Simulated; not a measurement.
Es58+, 41 electrons, occupied as [Kr] 4d5. Method: non-relativistic Kohn-Sham, LDA (Slater exchange, Perdew-Wang correlation), spin-unpolarised, spherical densities, point nucleus; relativity is left out, which matters for an element this heavy; computed with a radial shooting solver on a logarithmic mesh with Libxc functionals.

Unscreened Slater integrals over Kohn-Sham orbitals (hartree).

integral,value
"F0(4d,4d)",3.1671
"F2(4d,4d)",1.6144
"F4(4d,4d)",1.1029
"F0(4d,4p)",3.0827
"F2(4d,4p)",1.5695
"G1(4d,4p)",1.8739
"G3(4d,4p)",1.2211
"F0(4d,4s)",3.0517
"G2(4d,4s)",1.4128
"F0(4d,3d)",4.0307
"F2(4d,3d)",1.2375
"F4(4d,3d)",0.62931
"G0(4d,3d)",0.38037
"G2(4d,3d)",0.49694
"G4(4d,3d)",0.39642
"F0(4p,4p)",3.0178
"F2(4p,4p)",1.5713
"F0(4p,4s)",2.9895
"G1(4p,4s)",1.9988
"F0(4p,3d)",3.8346
"F2(4p,3d)",1.0968
"G1(4p,3d)",0.35158
"G3(4p,3d)",0.35622
"F0(4s,4s)",2.9645
"F0(4s,3d)",3.7581
"G2(4s,3d)",0.32911
"F0(3d,3d)",7.1356
"F2(3d,3d)",3.6908
"F4(3d,3d)",2.3878

Derived for the open shells (J is the average intra-shell exchange parameter used in DFT+U). 4d: Racah B = F2/49 - 5 F4/441 = 0.02044 hartree, C = 35 F4/441 = 0.08753 hartree, C/B = 4.28, F4/F2 = 0.683, J = (F2 + F4)/14 = 0.1941 hartree.

Timing: the run behind this took 0.07 s of wall time on one thread (processor not recorded).
